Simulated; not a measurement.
`CC(F)OC(F)F` and `BCOC(F)F` differ in one atom or group.

PBE0-D4/def2-TZVP geometries, multiplicity 1. Each molecule was computed in one conformer, which needn't be the lowest.

| property | `CC(F)OC(F)F` |
| --- | --- |
| size of the dipole moment (PBE/def2-TZVPP) / D | 1.86 |
| LUMO energy (PBE/def2-TZVPP) / eV | 0.58 |
| LUMO energy (ωB97M-V/def2-TZVPP) / eV | 2.83 |
| HOMO–LUMO gap (ωB97M-V/def2-TZVPP) / eV | 14.96 |
| LUMO energy (PBE0/def2-TZVPP) / eV | 1.42 |
| LUMO energy (B3LYP/def2-TZVPP) / eV | 1.04 |

**Question.** Give the same properties after the change, and the shifts. (Best estimate.)

**Answer.** The program gave:
| property | `BCOC(F)F` | shift |
| --- | --- | --- |
| size of the dipole moment (PBE/def2-TZVPP) / D | 2.50 | 0.64 |
| LUMO energy (PBE/def2-TZVPP) / eV | -2.99 | -3.57 |
| LUMO energy (ωB97M-V/def2-TZVPP) / eV | -0.03 | -2.86 |
| HOMO–LUMO gap (ωB97M-V/def2-TZVPP) / eV | 10.97 | -3.99 |
| LUMO energy (PBE0/def2-TZVPP) / eV | -1.97 | -3.39 |
| LUMO energy (B3LYP/def2-TZVPP) / eV | -2.22 | -3.26 |

With PBE0 the HOMO rises by 1.09 eV and the LUMO falls by 3.39 eV, so the gap narrows by about 4.48 eV. PBE moves the HOMO by 0.93 eV and ωB97M-V by 1.13 eV. The zero-point energy changes by -29.1 kJ/mol with -3 modes. Dipoles are sizes alone; their direction can turn.

Positive LUMOs are unbound, so they and the gaps depend on the basis.

B3LYP here is the variant with VWN-RPA as its local correlation; programs differ in this.

Wall times of runs on species here (11 to 12 atoms): PBE0-D4/def2-TZVPP single point (2 runs), 2.2 to 3.7 s each; B97M-V/def2-TZVPP single point (2 runs), 8 to 12 s each; wB97M-V/def2-TZVPP single point (2 runs), 9 to 14 s each; PBE0-D4/def2-TZVP relaxation (2 runs), 26 s each; PBE0-D4/def2-TZVP vibrational analysis (2 runs), 2.1 to 3.9 min each. They ran on 4 threads of Arm Neoverse V1 or Arm Neoverse V2. The hosts were shared, so the times are rough. The program was a development build.
